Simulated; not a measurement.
Problem. Coulomb parameter of the 5d shell of neutral iridium in the model configuration [Xe] 4f14 5d7.5 6s1.5, as a second difference U = [E(n + 0.5) + E(n - 0.5) - 2 E(n)] / (0.5)^2 with all orbitals relaxed. "Bare": the charge of the atom changes with n. "Screened": the 6s shell takes up the change at fixed total charge, which measures U(5d,5d) + U(6s,6s) - 2 U(5d,6s). All-electron calculation, scalar-relativistic Kohn-Sham, r2SCAN, spin-unpolarised, spherical densities, finite nucleus; meta-GGA in the generalised Kohn-Sham scheme; Fermi nuclear charge, rms radius 5.4032 fm. Program: a radial shooting solver on a logarithmic mesh with Libxc functionals. Estimate both.

Solution. U(bare) = 9.267 eV, U(screened by 6s) = 0.799 eV, against the Slater integral F0(5d,5d) = 14.259 eV with frozen orbitals. The step up makes a negative ion, whose loosely bound charge lowers the bare value.

Cost: 5 timed runs behind this needed 0.17 to 0.2 s of wall time each (median 0.18 s), on one thread (processor not recorded).
